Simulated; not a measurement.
2-methyl-1,3,2-dioxaborolane (C3H7BO2), SMILES CB1OCCO1.

The structure is a stationary point at PBE0-D3(BJ)/def2-SVP. The values are those of a single conformer.

Two levels are set side by side: PBE/def2-SVPD and PBE0/def2-SVPD. Energy differences of separate SCF runs at the same geometry; the states with an electron removed or added have multiplicity 2 and 2. Differences are taken from unrounded values.

```json
[
 {"quantity": "vertical ionisation energy (eV)", "PBE0": "10.16"},
 {"quantity": "vertical singlet–triplet gap (eV)", "PBE0": "6.95"}
]
```

Question: What does PBE give, and how far is it from PBE0? (The exact figures need the calculation; the answer reports its results.)

Answer: 
| quantity | PBE | PBE minus PBE0 |
|---|---|---|
| vertical ionisation energy (eV) | 9.74 | -0.43 |
| vertical singlet–triplet gap (eV) | 6.33 | -0.62 |
